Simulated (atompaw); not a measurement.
Which change was made? (Lr, PAW (atompaw))

```json
{
 "Element": "Lr (Z = 103)",
 "Generator": "atompaw 4.2.0.5",
 "Type": "PAW",
 "Functional": "PBEsol",
 "Relativity": "scalar-relativistic",
 "Frozen core": "[Xe] 4f14 5d10",
 "Valence charge": "25",
 "Reference configuration": "5f14 6s2 6p6 6d0 7s2 7p1",
 "Partial waves": "6s (bound): rc 1.75 bohr; 7s (bound): rc 1.65 bohr; 6p (bound): rc 1.90 bohr; 7p (bound): rc 2.20 bohr; 6d (bound, empty): rc 2.20 bohr; 6d channel at 0.7 Ry: rc 2.20 bohr; 5f (bound): rc 0.90 bohr; 5f channel at -0.65 Ry: rc 0.90 bohr",
 "Local potential": "bessel scheme, radius 1.75 bohr",
 "Core correction": "smooth core density matched at 1.90 bohr",
 "Augmentation charge": "besselshape compensation charge, radius 1.75 bohr; PAW radius 2.20 bohr; waves and projectors: custom polynom gramschmidtortho"
}
```

Cutoffs, loose and tight: the cutoffs (Ry, on a coarse ladder) from which the occupation-weighted sum of valence levels, in a spherical-Bessel basis at the reference potential, stays within 10 and 1 mRy of its value at 400 Ry. They see the waves, projectors and local potential, not the compensation charge or the core.

The base gives: outcome: generated; cutoff, loose: 230 Ry; cutoff, tight: over 300 Ry; bound ghosts: none.

(1) After one change the result is: outcome: generated; cutoff, loose: 300 Ry; cutoff, tight: over 300 Ry; bound ghosts: none. Which change was it?
A. all radii scaled by about 0.74 (s 1.30, p 1.40, d 1.62, f 0.66 bohr); local potential bessel scheme, radius 1.30 bohr; augmentation besselshape compensation charge, radius 1.30 bohr; PAW radius 1.62 bohr; waves and projectors: custom polynom gramschmidtortho; core correction smooth core density matched at 1.40 bohr
B. augmentation besselshape compensation charge, radius 1.75 bohr; PAW radius 2.20 bohr; waves and projectors: custom polynom2 7 10 vanderbiltortho
C. wave 7p (bound): rc 2.20 bohr becomes 7p (bound): rc 1.22 bohr

Results:

(1) A. The others give: wave 7p (bound): rc 2.20 bohr becomes 7p (bound): rc 1.22 bohr → outcome: generated; cutoff, loose: 230 Ry; cutoff, tight: over 300 Ry; bound ghosts: p | augmentation besselshape compensation charge, radius 1.75 bohr; PAW radius 2.20 bohr; waves and projectors: custom polynom2 7 10 vanderbiltortho → outcome: generated, no UPF (negative core plus compensation charge); bound ghosts: not determined.

Time and hardware: 4 timed runs behind this needed 10 s of wall time each, on one thread (processor not recorded).
